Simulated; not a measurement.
Isolated molecules relaxed with PBE0-D4/def2-TZVP; ΔE leaves out vibrations. CCSD(T)/CBS is the MP2 limit (def2-TZVPP, def2-QZVPP) plus CCSD(T) − MP2 in def2-TZVPP, frozen cores. DFT in def2-TZVPP. Each species was taken in one conformer, which may not be the lowest.

Reaction (ligand exchange at a B–C bond): `BS/C=C/BC` + CH₃NH₂ → `CBNC` + `BSC=C`

```csv
level,ΔE (kcal/mol)
PBE0,-28.5
SCS-MP2/def2-TZVPP,-28.6
```

What does CCSD(T)/CBS give? (Best estimate.)

The program gave: -28.6 kcal/mol. The listed levels differ from it by 0.1, 0.0 kcal/mol.

Largest T1 diagnostic among the species: 0.014.

CCSD(T)/CBS has its own doubt, a few kJ/mol and more with outer-core shells, so smaller differences from it don't rank the levels.

Wall times of runs on species here: PBE0-D4/def2-TZVP vibrational analysis (3 runs), 25 s to 3.1 min each. They ran on 2 threads of AMD EPYC 7B13 (where recorded). Some shared hosts; development build.
